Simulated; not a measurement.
Mg3+, 9 electrons, occupied as [He] 2s2 2p5.

Calculated with a radial shooting solver on a logarithmic mesh with Libxc functionals: Dirac Kohn-Sham, PBE, spin-unpolarised, spherical densities, point nucleus; open shells fill j = l - 1/2 first.

Energy parts (eV):
total: -5345.831
kinetic: 5355.718
electron-nucleus: -12383.513
Hartree: 2090.113
exchange-correlation: -408.149

Orbitals (lengths in bohr, moments of r in powers of bohr; r(max) is where P^2 peaks; r(90%) holds 90 % of the orbital's charge):
[
 {"orbital": "1s1/2", "occ.": "2", "eigenvalue (eV)": "-1317.094", "r(90%)": "0.233", "<1/r>": "11.63", "r(max)": "0.08506"},
 {"orbital": "2s1/2", "occ.": "2", "eigenvalue (eV)": "-129.0219", "r(90%)": "1.06", "<1/r>": "2.178", "r(max)": "0.5374"},
 {"orbital": "2p1/2", "occ.": "2", "eigenvalue (eV)": "-96.4141", "r(90%)": "1.08", "<1/r>": "2.066", "r(max)": "0.4632"},
 {"orbital": "2p3/2", "occ.": "3", "eigenvalue (eV)": "-96.0907", "r(90%)": "1.08", "<1/r>": "2.058", "r(max)": "0.4647"}
]

The highest occupied level is 2p3/2 at -96.091 eV. Summed over all electrons, <r^2> = 3.715 bohr^2, which gives a Langevin (diamagnetic) susceptibility term of -2.94 x 10^-6 cm^3/mol. For comparison, the ionisation energy in NIST's Atomic Spectra Database is 109.27 eV (semi-empirical). In exact Kohn-Sham theory the highest level is minus the ionisation energy, but local and semilocal functionals leave it too shallow, through self-interaction and a potential that decays too fast; potentials with the right tail come closer.

Beside tabulated values, note that spin-unpolarised runs miss the spin-polarisation part of the exchange energy of open shells.

Time and hardware: the run behind this took 0.04 s (wall time) on one thread of Arm Neoverse V2. The host was shared with other jobs.
